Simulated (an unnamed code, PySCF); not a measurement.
Constitutional and geometric isomers with formula CH4OSi2. Isolated molecules, 0 K electronic values unless said otherwise. One relaxed conformer stands for each flexible species; it need not be the lowest. Strings in code marks are SMILES.

Quantity: vertical ionisation energy (energy after one electron is removed minus that of the parent at the parent's geometry), in eV. The restricted reference of `[SiH2]=[Si]1CO1` and `C1=[SiH][SiH2]O1` is unstable towards unrestricted orbitals.

Level 1: TPSSh-D3(BJ)/def2-TZVP // B3LYP-D3(BJ)/def2-TZVP (PySCF)
Level 2: frozen-core MP2/cc-pVTZ // B3LYP-D3(BJ)/def2-TZVP (unnamed code)
Level 3: B3LYP/6-31G* // B3LYP-D3(BJ)/def2-TZVP (PySCF)
Level 4: PBE/6-31G* // B3LYP-D3(BJ)/def2-TZVP (PySCF)

```json
[
 {"species": "`O=C=[SiH][SiH3]`", "level 1": "8.66", "level 2": "8.60", "level 3": "8.67", "level 4": "8.61"},
 {"species": "`[SiH3]C1=[SiH]O1`", "level 1": "8.59", "level 2": "8.64", "level 3": "8.65", "level 4": "8.48"},
 {"species": "`[SiH2]=[Si]1CO1`", "level 1": "8.38", "level 2": "8.41", "level 3": "8.40", "level 4": "8.34"},
 {"species": "`C1=[SiH][SiH2]O1`", "level 1": "8.15", "level 2": "8.28", "level 3": "8.13", "level 4": "8.13"}
]
```
